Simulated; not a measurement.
Consider the ligand exchange at the Si–O bond: `OC(F)O[SiH2]F` + `N[SiH](O)F` → `O[SiH](F)N[SiH2]F` + `OC(O)F`.

Computed with an electronic-structure code on PBE0-D4/def2-TZVP structures; ΔE is electronic, products minus reactants. CCSD(T)/CBS is the MP2 limit (def2-TZVPP, def2-QZVPP) plus CCSD(T) − MP2 in def2-TZVPP, frozen cores. This one scheme is used for every species. DFT in def2-TZVPP. Each species was taken in one conformer, which may not be the lowest.

`OC(F)O[SiH2]F`:

Z-matrix (Å, degrees):
```
C
F 1 1.382
O 1 1.377 2 107.7
O 1 1.351 2 110.5 3 121.3
H 1 1.092 2 106.9 3 -120.9
Si 3 1.644 1 127.5 2 -48.0
H 4 0.965 1 108.3 2 -73.9
F 6 1.593 3 109.1 1 -57.6
H 6 1.475 3 112.2 1 61.3
H 6 1.474 3 105.0 1 -174.5
```

`N[SiH](O)F`:

Cartesian coordinates in Å:
```
N -1.126 -0.138 0.349
Si 0.352 0.314 -0.358
O 1.604 -0.310 0.477
F 0.267 -0.253 -1.847
H -1.961 -0.201 -0.209
H -1.333 0.066 1.312
H 0.660 1.751 -0.464
H 1.536 -1.230 0.741
```

`O[SiH](F)N[SiH2]F`:

Cartesian coordinates in Å:
```
O 0.608 -0.619 2.384
Si -0.172 -0.915 0.984
F -1.565 -1.509 1.460
N -0.396 0.499 0.047
Si -0.034 0.750 -1.607
F 1.415 1.403 -1.795
H 1.437 -0.141 2.342
H 0.493 -1.916 0.128
H -0.778 1.297 0.539
H -0.998 1.709 -2.188
H -0.009 -0.557 -2.295
```

`OC(O)F`:

Cartesian coordinates in Å:
```
O 0.255 1.158 0.164
C 0.330 -0.196 -0.094
O -0.893 -0.809 -0.113
F 1.100 -0.694 0.909
H -0.268 1.562 -0.534
H 0.818 -0.429 -1.046
H -1.341 -0.591 0.714
```

```json
{"level": "PBE0-D4", "ΔE (kJ/mol)": "31.3"}
{"level": "ωB97M-V", "ΔE (kJ/mol)": "35.7"}
{"level": "PBE0", "ΔE (kJ/mol)": "32.4"}
{"level": "SCS-MP2/def2-TZVPP", "ΔE (kJ/mol)": "36.2"}
{"level": "CCSD(T)/def2-TZVPP", "ΔE (kJ/mol)": "34.1"}
{"level": "HF/CBS(def2)", "ΔE (kJ/mol)": "42.4"}
{"level": "MP2/CBS(def2)", "ΔE (kJ/mol)": "35.0"}
{"level": "CCSD/CBS(def2)", "ΔE (kJ/mol)": "35.3"}
```

Question: What does CCSD(T)/CBS give? (An estimate is asked.)

Answer: the program gave: +34.3 kJ/mol. The listed levels differ from it by -3.0, 1.4, -1.9, 1.9, -0.2, 8.1, 0.7, 1.0 kJ/mol.

Largest T1 diagnostic among the species: 0.012.

In def2-TZVPP, CCSD(T) changes the Hartree–Fock value by −7.8 kJ/mol (the triples alone add −1.0 kJ/mol) and MP2 changes it by −7.2 kJ/mol.

CCSD(T)/CBS has its own doubt, a few kJ/mol and more with outer-core shells, so smaller differences from it don't rank the levels.

Wall times of runs on species here (7 to 11 atoms): PBE0-D4/def2-TZVPP single point (4 runs), 2.1 to 2.5 s each on 2 to 4 threads, plus one NVIDIA H100 GPU for one of the runs; wB97M-V/def2-TZVPP single point (4 runs), 4.6 to 8 s each on 2 to 4 threads, plus one NVIDIA H100 GPU for one of the runs; CCSD(T)/def2-TZVPP single point (4 runs), 3 s to 2.6 min each on 2 to 4 threads, plus one NVIDIA H100 GPU for 2 of the runs; PBE0-D4/def2-TZVP vibrational analysis (2 runs), 60 to 80 s each on 2 threads. They ran on various AMD EPYC, Arm Neoverse and Intel Xeon processors. The hosts and some GPUs were shared, and the program was a development build.
